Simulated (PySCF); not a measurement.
Job file and geometry (Å, from GFN2-xTB) of an NMR shielding run on `[GeH2]([NH]CC)[GeH2][Cl]`, C2H10ClGe2N, GIAO PBE0/pcSseg-1 NMR shielding, non-relativistic, gas phase (PySCF 2.14.0, density-fitted response routines); density fitting, a coarse starting grid and PySCF grid level 2 are the driver's defaults:

```
$ OMP_NUM_THREADS=1 python probes_run.py task.json out

{"job": {"kind": "nmr", "xc": "PBE0", "basis": "pcSseg-1"}, "charge": 0, "multiplicity": 1}
C     -1.592700     0.640216     0.928287
C     -1.740162    -0.165425    -0.359491
N     -0.763354    -1.229867    -0.506394
Ge     0.938133    -0.879514    -1.048403
Ge     2.287987     0.629938     0.308468
Cl     4.348051     0.544356    -0.109478
H     -0.608807     1.112096     0.969994
H     -2.352556     1.416066     0.978479
H     -1.701955    -0.008617     1.795579
H     -2.741636    -0.608404    -0.397845
H     -1.630705     0.496743    -1.222839
H     -0.834003    -1.873828     0.272224
H      1.556441    -2.250189    -1.173732
H      0.761628    -0.321567    -2.442960
H      2.162476     0.399229     1.820160
H      1.903564     2.107710     0.176540
```

**Question.** What does the program print?

**Answer.** 
```
coarse grid: 61352 points
cycle   1  E = -4749.7899640578  dE = -9.217e-01  |g| = 1.263e+00  |ddm| = 3.695e+00
cycle   2  E = -4749.6758790921  dE =  1.141e-01  |g| = 1.402e+00  |ddm| = 1.591e+00
cycle   3  E = -4749.9064557289  dE = -2.306e-01  |g| = 2.315e-01  |ddm| = 1.212e+00
cycle   4  E = -4749.9170879953  dE = -1.063e-02  |g| = 8.866e-02  |ddm| = 2.872e-01
cycle   5  E = -4749.9185540371  dE = -1.466e-03  |g| = 1.289e-02  |ddm| = 8.945e-02
cycle   6  E = -4749.9185947711  dE = -4.073e-05  |g| = 3.403e-03  |ddm| = 1.793e-02
cycle   7  E = -4749.9185974667  dE = -2.696e-06  |g| = 9.414e-04  |ddm| = 3.558e-03
final grid: 124952 points
cycle   8  E = -4749.9185690728  dE = -3.462e-08  |g| = 1.104e-03  |ddm| = 2.179e-03
cycle   9  E = -4749.9185689744  dE =  9.842e-08  |g| = 1.415e-03  |ddm| = 1.764e-03
cycle  10  E = -4749.9185692403  dE = -2.659e-07  |g| = 1.329e-04  |ddm| = 9.912e-04
cycle  11  E = -4749.9185692440  dE = -3.669e-09  |g| = 2.498e-05  |ddm| = 1.427e-04
cycle  12  E = -4749.9185692441  dE = -1.182e-10  |g| = 3.137e-06  |ddm| = 2.542e-05
converged SCF energy = -4749.9185692441

GIAO shielding tensors (ppm)
atom      isotropic    diamagn.    paramagn.     s11        s22        s33       span
  0 C      160.160     250.166     -90.006    141.364    155.964    183.151     41.786
  1 C      140.386     244.668    -104.282    117.339    135.078    168.742     51.403
  2 N      223.091     326.027    -102.937    201.273    207.147    260.852     59.579
  3 Ge    1455.726    2755.166   -1299.440   1303.446   1419.125   1644.609    341.163
  4 Ge    1437.906    2757.157   -1319.251   1289.138   1366.348   1658.231    369.093
  5 Cl    1068.737    1147.457     -78.720   1007.524   1088.097   1110.590    103.067
  6 H       31.289      32.838      -1.548     26.210     31.475     36.182      9.972
  7 H       30.453      29.532       0.921     26.188     27.019     38.150     11.962
  8 H       30.792      31.135      -0.343     27.945     28.289     36.141      8.196
  9 H       28.458      28.662      -0.204     22.170     27.404     35.800     13.631
 10 H       29.244      30.888      -1.643     24.668     28.527     34.538      9.869
 11 H       31.768      34.423      -2.656     22.840     30.955     41.508     18.668
 12 H       26.909      28.450      -1.542     19.642     22.989     38.095     18.453
 13 H       26.923      28.752      -1.829     19.646     23.027     38.098     18.452
 14 H       26.341      28.699      -2.358     18.589     23.516     36.919     18.330
 15 H       26.228      28.555      -2.327     18.538     23.349     36.797     18.259
```

Relativistic effects, spin–orbit coupling among them, are left out; they matter for Ge and for the light atoms bonded to it.

Size and cost of the density-fitted run: 207 basis functions, 110 s wall time on 1 thread of an Intel Xeon, shared host; peak memory 0.87 GiB.
